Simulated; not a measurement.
Polarisabilities and homonuclear dispersion coefficients (atomic units). All-electron calculation, scalar-relativistic Kohn-Sham, LB94 model potential, spin-polarised, spherical densities, finite nucleus; open shells are filled with parallel spins first (spin-orbit coupling, left out, can overturn this in heavy ions); Fermi nuclear charge, rms radius of each element as measured or else 0.836 A^(1/3) + 0.57 fm. Program: a radial shooting solver on a logarithmic mesh with Libxc functionals. Response by self-consistent Sternheimer equations with the Hartree and adiabatic LDA kernel, the relativistic mass of each level held fixed and spin-orbit coupling left out. For heavy and open-shell atoms this level of theory can miss by tens of per cent. "Uncoupled" leaves out the induced potential. Quadrupole and octupole values are given only where no p, d or f shell is open.

\begin{tabular}{lrrrrr}
species & configuration & alpha1 (bohr^3) & alpha1, uncoupled & C6 & recommended alpha1 \\ \hline
Sb & [Kr] 4d10 5s2 5p3 & 43.88 & 66.52 & 467.3 & 43 +/- 2 \\
Hf+ & [Xe] 4f14 5d1 6s2 & 42.59 & 77.00 & 394.6 & - \\
Tm & [Xe] 4f13 6s2 & 100.5 & 177.9 & 1239 & 144 +/- 15 \\
Tb & [Xe] 4f9 6s2 & 119.4 & 214.0 & 1602 & 170 +/- 20 \\
Tc+ & [Kr] 4d5 5s1 & 28.99 & 46.73 & 206.4 & - \\
\end{tabular}

Recommended values: Schwerdtfeger and Nagle, table of static dipole polarisabilities (2023 update), measured or computed.

Run times: 5 timed runs behind this took 0.85 to 3.5 s of wall time each (median 1.4 s), on one thread (processor not recorded).
